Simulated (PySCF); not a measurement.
The multiplicity was assumed; other spin states weren't computed. def2 core potentials replace the inner electrons of W.

B3LYP has the VWN-RPA correlation part, as in Gaussian. Delta-SCF ions had no search for a lower state. Excitations are Tamm–Dancoff values on a coarser integration grid. The basis has no diffuse functions, so Rydberg states are missing or too high.

C6H18W (charge 0, multiplicity 1)

The numbers are results of B3LYP-D3(BJ)/def2-TZVP // PBE-D3(BJ)/def2-SVP in PySCF, not measurements.

```json
{
  "HOMO": "-6.84 eV",
  "dipole_moment": "0.326 e·Å",
  "LUMO": "-2.22 eV",
  "HOMO–LUMO gap": "4.62 eV",
  "S1 excitation (TDA)": "3.48 eV",
  "S1 oscillator strength": "0.011",
  "T1 excitation (TDA)": "2.89 eV",
  "S1–T1 gap (TDA)": "0.59 eV",
  "vertical ionisation energy (Delta-SCF)": "8.56 eV",
  "charge on the central atom (Mulliken)": "1.13 e",
  "total_energy": "-306.6615 Ha",
  "cost": "about 23 core-minutes (a rough figure)"
}
```

Bonds (Å): W1–C2 2.202, W1–C6 2.202, W1–C10 2.202, W1–C14 2.135, W1–C18 2.135, W1–C22 2.135, C2–H3 1.105, C2–H4 1.111, C2–H5 1.113, C6–H7 1.111, C6–H8 1.113, C6–H9 1.105, C10–H11 1.111, C10–H12 1.113, C10–H13 1.105, C14–H15 1.111, C14–H16 1.116, C14–H17 1.107, C18–H19 1.116, C18–H20 1.107, C18–H21 1.111, C22–H23 1.111, C22–H24 1.116, C22–H25 1.107. Bond angles (°): C2–W1–C6 75.3, C2–W1–C10 75.3, C2–W1–C14 76.1, C2–W1–C18 128.8, C2–W1–C22 134.8, C6–W1–C10 75.3, C6–W1–C14 134.8, C6–W1–C18 76.1, C6–W1–C22 128.8, C10–W1–C14 128.8, C10–W1–C18 134.8, C10–W1–C22 76.1, C14–W1–C18 96.0, C14–W1–C22 96.0, C18–W1–C22 96.0, W1–C2–H3 117.2, W1–C2–H4 109.6, W1–C2–H5 104.2, H3–C2–H4 109.0, H3–C2–H5 108.6, H4–C2–H5 107.9, W1–C6–H7 109.7, W1–C6–H8 104.2, W1–C6–H9 117.2, H7–C6–H8 107.8, H7–C6–H9 109.0, H8–C6–H9 108.5, W1–C10–H11 109.6, W1–C10–H12 104.2, W1–C10–H13 117.2, H11–C10–H12 107.9, H11–C10–H13 109.0, H12–C10–H13 108.6, W1–C14–H15 110.8, W1–C14–H16 102.7, W1–C14–H17 117.8, H15–C14–H16 107.8, H15–C14–H17 108.7, H16–C14–H17 108.4, W1–C18–H19 102.7, W1–C18–H20 117.8, W1–C18–H21 110.8, H19–C18–H20 108.4, H19–C18–H21 107.8, H20–C18–H21 108.7, W1–C22–H23 110.9, W1–C22–H24 102.7, W1–C22–H25 117.8, H23–C22–H24 107.8, H23–C22–H25 108.7, H24–C22–H25 108.5.
